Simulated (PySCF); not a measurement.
Members of one series of related molecules.

All values: CAM-B3LYP/def2-SVPD (PySCF) at GFN2-xTB geometries, gas phase, one conformer each. Core orbitals are frozen in the response; Δα² is half the sum of the squared differences of the principal polarisabilities.

Problem. Rank by mean static polarisability, highest first.
A. `C=C[C@H](C)N[SiH2]S`
B. `CCN[SiH2]S`
C. `CC(C)N[SiH2]S`
D. `[H]/N=C/[C@H](C)N[SiH2]S`
E. `C[C@@H](CN)N[SiH2]S`

Solution. A (15.38 Å³), E (14.99 Å³), D (14.44 Å³), C (13.71 Å³), B (12.02 Å³).

Problem. Rank by dipole moment, highest first.
A. `[H]/[N:4]=[CH:3]/[C@H:2]([CH3:1])[NH:5][SiH2:6][SH:7]` with C1–C2–C3–N4 119°, C1–C2–N5–Si6 150°, C2–N5–Si6–S7 -51°, N5–Si6–S7–H -55°
B. `[CH3:1][C@@H:2]([CH2:3][NH2:4])[NH:5][SiH2:6][SH:7]` with C1–C2–C3–N4 -68°, C2–C3–N4–H -58° and 61°, C1–C2–N5–Si6 88°, C2–N5–Si6–S7 178°, N5–Si6–S7–H -52°
C. `[CH2:1]=[CH:2][C@H:3]([CH3:4])[NH:5][SiH2:6][SH:7]` with C1–C2–C3–C4 -124°, C2–C3–N5–Si6 -82°, C3–N5–Si6–S7 180°, N5–Si6–S7–H 50°

Solution. A (2.87 D), C (2.30 D), B (2.01 D).

All values together:

```csv
SMILES,change,formula,μ (D),HOMO (eV),LUMO (eV),α (Å³),Δα (Å³),electrons,α per electron (Å³)
CCN[SiH2]S,parent,C2H9NSSi,2.31,-8.38,0.99,12.02,3.66,58,0.207
C[C@@H](CN)N[SiH2]S,H on C replaced by CH2NH2,C3H12N2SSi,2.01,-8.13,0.93,14.99,4.56,74,0.203
CC(C)N[SiH2]S,H on C replaced by CH3,C3H11NSSi,2.40,-8.38,0.99,13.71,3.80,66,0.208
[H]/N=C/[C@H](C)N[SiH2]S,H on C replaced by CH=NH,C3H10N2SSi,2.87,-8.44,0.77,14.44,2.84,72,0.201
C=C[C@H](C)N[SiH2]S,H on C replaced by vinyl,C4H11NSSi,2.30,-8.43,0.91,15.38,4.50,72,0.214
```

Conformers: `[CH3:1][CH2:2][NH:3][SiH2:4][SH:5]` with C1–C2–N3–Si4 -145°, C2–N3–Si4–S5 176°, N3–Si4–S5–H -58°; `[CH3:1][C@@H:2]([CH2:3][NH2:4])[NH:5][SiH2:6][SH:7]` with C1–C2–C3–N4 -68°, C2–C3–N4–H -58° and 61°, C1–C2–N5–Si6 88°, C2–N5–Si6–S7 178°, N5–Si6–S7–H -52°; `[CH3:1][CH:2]([CH3:3])[NH:4][SiH2:5][SH:6]` with C1–C2–N4–Si5 -150°, C2–N4–Si5–S6 178°, N4–Si5–S6–H -56°; `[H]/[N:4]=[CH:3]/[C@H:2]([CH3:1])[NH:5][SiH2:6][SH:7]` with C1–C2–C3–N4 119°, C1–C2–N5–Si6 150°, C2–N5–Si6–S7 -51°, N5–Si6–S7–H -55°; `[CH2:1]=[CH:2][C@H:3]([CH3:4])[NH:5][SiH2:6][SH:7]` with C1–C2–C3–C4 -124°, C2–C3–N5–Si6 -82°, C3–N5–Si6–S7 180°, N5–Si6–S7–H 50°.

Problem. Give the shifts from the parent, `CCN[SiH2]S`.

Solution. 
```json
{"SMILES": "C[C@@H](CN)N[SiH2]S", "change in μ (D)": "-0.30", "change in HOMO (eV)": "+0.25", "change in LUMO (eV)": "-0.06", "change in mean α (Å³)": "+2.97"}
{"SMILES": "CC(C)N[SiH2]S", "change in μ (D)": "+0.09", "change in HOMO (eV)": "0.00", "change in LUMO (eV)": "0.00", "change in mean α (Å³)": "+1.69"}
{"SMILES": "[H]/N=C/[C@H](C)N[SiH2]S", "change in μ (D)": "+0.56", "change in HOMO (eV)": "-0.06", "change in LUMO (eV)": "-0.22", "change in mean α (Å³)": "+2.42"}
{"SMILES": "C=C[C@H](C)N[SiH2]S", "change in μ (D)": "-0.01", "change in HOMO (eV)": "-0.05", "change in LUMO (eV)": "-0.08", "change in mean α (Å³)": "+3.36"}
```

Run times: 5 timed runs behind this (TDDFT CAM-B3LYP/def2-SVPD; inputs of 14 to 19 atoms) needed 49 s to 2.2 min of wall time each (median 2 min), on one thread of Arm Neoverse N1. The hosts were shared with other jobs.
